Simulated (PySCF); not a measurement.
Ionisation of trimethyl phosphate

Parent: `COP(=O)(OC)OC` (C3H9O4P). Non-hydrogen atoms are numbered in `[CH3:1][O:2][P:3](=[O:4])([O:5][CH3:6])[O:7][CH3:8]`.

Level of theory: ωB97X-D3(BJ)/ma-def2-TZVP single points in PySCF, grid level 2; every species was optimised with PBE0-D3(BJ)/def2-SVP. Zero-point and thermal terms (298.15 K, 1 bar) come from unscaled PBE0-D3(BJ)/def2-SVP harmonic frequencies, with soft modes damped to free rotors in the entropy.

Frontier levels of the parent: HOMO -11.05 eV, LUMO 1.04 eV.

Oxidation to the radical cation:
```
Vertical ionisation energy (electronic)              : 10.91 eV
Adiabatic ionisation energy (with zero-point energy) : 9.77 eV
Adiabatic, electronic part                           : 9.81 eV
Vertical gap at the product's structure              : 8.82 eV
Inner reorganisation energy (four-point)             : 2089 meV
Relaxation of product / of parent                    : 1094 / 996 meV
⟨S²⟩ of the product                                  : 0.756
Largest spin populations                             : O4 0.87, O5 0.13
Largest changes of atomic charge                     : O4 0.49
Distances that move most (Å)                         : P3–O4 1.472 → 1.566; P3–O7 1.603 → 1.548; O2–P3 1.595 → 1.543; P3–O5 1.616 → 1.569
Potential in dichloromethane                         : 8.02 V absolute, 3.32 V against Fc+/Fc computed at 4.70 V (solvation -31 → -194 kJ/mol)
```

Solvents are IEF-PCM continua (electrostatics only, gas-phase structures); absolute potentials refer to an electron at rest in vacuum. Fc+/Fc in dichloromethane, 4.70 V, is ωB97X-D3(BJ)/ma-def2-TZVP on PBE0-D3(BJ)/def2-SVP structures with GFN2-xTB thermal terms. Benchmark calculations put it near 5.0 V in acetonitrile and DMSO, so it is about 0.3 V low, and the value against it can read up to that much too high.

Measured values (NIST Chemistry WebBook, evaluated or the median of agreeing entries): vertical ionisation energy 10.82 eV (computed 10.91, difference 0.09); adiabatic ionisation energy 10.00 eV (computed 9.77, difference -0.23).

Hardware: 1 thread of Intel Xeon Platinum 8488C, shared with other jobs. Command: `OMP_NUM_THREADS=1 python redox_run.py task.json out`. Structures, frequencies and single points: 66 min.
